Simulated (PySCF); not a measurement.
Magnetic shielding above rings: a mixed set.

Probes without a nucleus sit at each ring's centroid and 1 Å off its mean plane on both sides; NICS is minus the shielding there, NICSzz its component along the normal. Level: GIAO PBE0/pcSseg-1 (PySCF, non-relativistic, gas phase) on the GFN2-xTB geometries, one conformer each. Atom numbers follow the mapped SMILES.

Question: Order these rings by mean NICS(1)zz, lowest (most negative) first (ppm).
A. ring C3–C4–C5–O6–C7 in `[P:1]#[C:2][c:3]1[cH:4][cH:5][o:6][cH:7]1`
B. ring C3–C4–C6 in `[CH3:1][O:2][C@@H:3]1[C@H:4]([SiH3:5])[C@H:6]1[CH2:7][F:8]`
C. ring C3–C4–Si5–N6–Si7 in `[F:1][CH2:2][C@H:3]1[CH2:4][SiH2:5][NH:6][SiH2:7]1`
D. ring C4–C5–C6–C7–C8–C9 in `[O:1]=[C:2]([OH:3])[c:4]1[cH:5][cH:6][cH:7][cH:8][cH:9]1`
E. ring N2–C3–P4–C5–N6 in `[SiH3:1][n:2]1[cH:3][p:4][cH:5][n:6]1`
F. ring C2–C3–C4–C6–C8–C9 in `[CH3:1][C:2]1=[CH:3][C:4](=[O:5])[C:6](=[O:7])[CH:8]=[CH:9]1`
G. ring C3–P4–C5–P6–C7–P9 in `[CH3:1][S:2][c:3]1[p:4][cH:5][p:6][c:7]([Cl:8])[p:9]1`

Answer: E (-32.8), D (-28.4), A (-25.0), B (-20.9), G (-18.8), C (-1.2), F (6.8).

```json
{"SMILES": "[SiH3]n1cpcn1", "ring": "5-membered ring with 2 N and P; formal bonds all aromatic", "NICS(0)": "-13.6", "NICS(1)": "-13.3", "NICS(1)zz": "-32.8", "HOMA": "0.84", "rms pucker (Å)": "0.00", "ring atoms with four or more neighbours": "0"}
{"SMILES": "O=C(O)c1ccccc1", "ring": "6-membered carbocycle; formal bonds all aromatic", "NICS(0)": "-8.4", "NICS(1)": "-11.4", "NICS(1)zz": "-28.4", "HOMA": "0.99", "rms pucker (Å)": "0.00", "ring atoms with four or more neighbours": "0"}
{"SMILES": "P#Cc1ccoc1", "ring": "5-membered ring with O; formal bonds all aromatic", "NICS(0)": "-13.1", "NICS(1)": "-10.3", "NICS(1)zz": "-25.0", "HOMA": "0.46", "rms pucker (Å)": "0.00", "ring atoms with four or more neighbours": "0"}
{"SMILES": "CO[C@@H]1[C@H]([SiH3])[C@H]1CF", "ring": "3-membered carbocycle; formal bonds all single", "NICS(0)": "-42.4", "NICS(1)": "-8.5", "NICS(1)zz": "-20.9", "HOMA": "–", "rms pucker (Å)": "0.00", "ring atoms with four or more neighbours": "3"}
{"SMILES": "CSc1pcpc(Cl)p1", "ring": "6-membered ring with 3 P; formal bonds all aromatic", "NICS(0)": "-5.7", "NICS(1)": "-8.5", "NICS(1)zz": "-18.8", "HOMA": "0.77", "rms pucker (Å)": "0.00", "ring atoms with four or more neighbours": "0"}
{"SMILES": "FC[C@H]1C[SiH2]N[SiH2]1", "ring": "5-membered ring with N and 2 Si; formal bonds all single", "NICS(0)": "-5.5", "NICS(1)": "-3.2", "NICS(1)zz": "-1.2", "HOMA": "–", "rms pucker (Å)": "0.17", "ring atoms with four or more neighbours": "4"}
{"SMILES": "CC1=CC(=O)C(=O)C=C1", "ring": "6-membered carbocycle; formal bonds 2 double, 4 single", "NICS(0)": "10.6", "NICS(1)": "1.8", "NICS(1)zz": "6.8", "HOMA": "-0.81", "rms pucker (Å)": "0.00", "ring atoms with four or more neighbours": "0"}
```

NICS(0) gives another order. The isotropic NICS(1) ties some rings at the printed digit and otherwise keeps the order. Over the 5 rings with a HOMA value its correlation coefficient with NICS(1)zz is -0.94. HOMA uses Krygowski's 1993 parameters; it is left out where a ring has a four-coordinate atom, a triple bond, no multiple bond or a kind of bond without parameters. NICS(1) and NICS(1)zz are means over the two faces.

Cost: 7 timed runs behind this (PBE0/pcSseg-1 NMR shielding; inputs of 10 to 19 atoms) needed 13 to 78 s of wall time each (median 27 s), on one thread of various Arm Neoverse and Intel Xeon processors (where recorded). Some hosts were shared with other jobs, which can slow a run.
